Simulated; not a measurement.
Results of a calculation; reference values are marked as such.
All-electron atom: Ag4+ in [Kr] 4d7. Code: a radial shooting solver on a logarithmic mesh with Libxc functionals. Model: Dirac Kohn-Sham, OLYP, spin-unpolarised, spherical densities, finite nucleus; open shells are shared between the two j in proportion to 2j + 1; Fermi nuclear charge, rms radius 4.5454 fm.

Unscreened Slater integrals over Kohn-Sham orbitals (cm^-1). Large and small components are both included. Empty in this configuration: 5s1/2.

integral          value
F0(4d5/2,4d5/2)  165470
F2(4d5/2,4d5/2)   83907
F4(4d5/2,4d5/2)   55424
F0(4d5/2,4d3/2)  166250
F2(4d5/2,4d3/2)   84285
G2(4d5/2,4d3/2)   84236
G4(4d5/2,4d3/2)   55645
F0(4d5/2,4p3/2)  180510
F2(4d5/2,4p3/2)   91085
G1(4d5/2,4p3/2)  115360
G3(4d5/2,4p3/2)   71105
F0(4d5/2,4p1/2)  182500
G3(4d5/2,4p1/2)   70677
F0(4d5/2,5s1/2)  106300
G2(4d5/2,5s1/2)   16546
F0(4d3/2,4d3/2)  167040
F2(4d3/2,4d3/2)   84681
F0(4d3/2,4p3/2)  181540
F2(4d3/2,4p3/2)   91807
G1(4d3/2,4p3/2)  116450
G3(4d3/2,4p3/2)   71805
F0(4d3/2,4p1/2)  183560
G1(4d3/2,4p1/2)  116140
F0(4d3/2,5s1/2)  106470
G2(4d3/2,5s1/2)   16145
F0(4p3/2,4p3/2)  200580
F2(4p3/2,4p3/2)  105590
F0(4p3/2,4p1/2)  203370
G2(4p3/2,4p1/2)  106720
F0(4p3/2,5s1/2)  109470
G1(4p3/2,5s1/2)  8480.1
F0(4p1/2,4p1/2)  206320
F0(4p1/2,5s1/2)  109870
G1(4p1/2,5s1/2)  8147.4
F0(5s1/2,5s1/2)   88511

Run time: the calculation behind this took 0.17 s of wall time on one thread of Arm Neoverse N1. The host was shared, so the time is rough.
